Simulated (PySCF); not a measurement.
Someone meant to run SVWN5/aug-cc-pVDZ (PySCF) on CH₃Se, charge -1, singlet, geometry from GFN2-xTB (a state made from the parent by changing its charge) (in this run its highest filled SCF level lies above zero, so its values depend strongly on the basis, on diffuse functions most of all).

Input for PySCF:
```python
from pyscf import gto, scf, dft

mol = gto.M(
    atom='''
C 
Se 1 1.943929
H  1 1.087690 2 108.842498
H  1 1.087690 3 110.092559 2 119.222500
H  1 1.087690 4 110.092560 3 -121.555001
''',
    basis='aug-cc-pvdz',
    charge=-1,
    spin=1,
    verbose=4,
)

mf = dft.RKS(mol)
mf.xc = 'lda,vwn'
mf.kernel()
```

The log (banner, timings and long lists left out):

```
Traceback (most recent call last):
  File "input.py", line 3, in <module>
  File "site-packages/pyscf/gto/mole.py", line 119, in M
  File "site-packages/pyscf/gto/mole.py", line 2604, in build
  File "site-packages/pyscf/gto/mole.py", line 2392, in nelec
RuntimeError: Electron number 44 and spin 1 are not consistent
Note mol.spin = 2S = Nalpha - Nbeta, not 2S+1
```

Question: Diagnose this run.

Answer: spin was given the multiplicity 2S+1, but PySCF reads 2S. The program stops before any SCF cycle: `RuntimeError: Electron number 44 and spin 1 are not consistent`. Mend: spin=0.
```diff
     charge=-1,
-    spin=1,
+    spin=0,
 )
```
The mended run converges to -2437.67224 Eh.
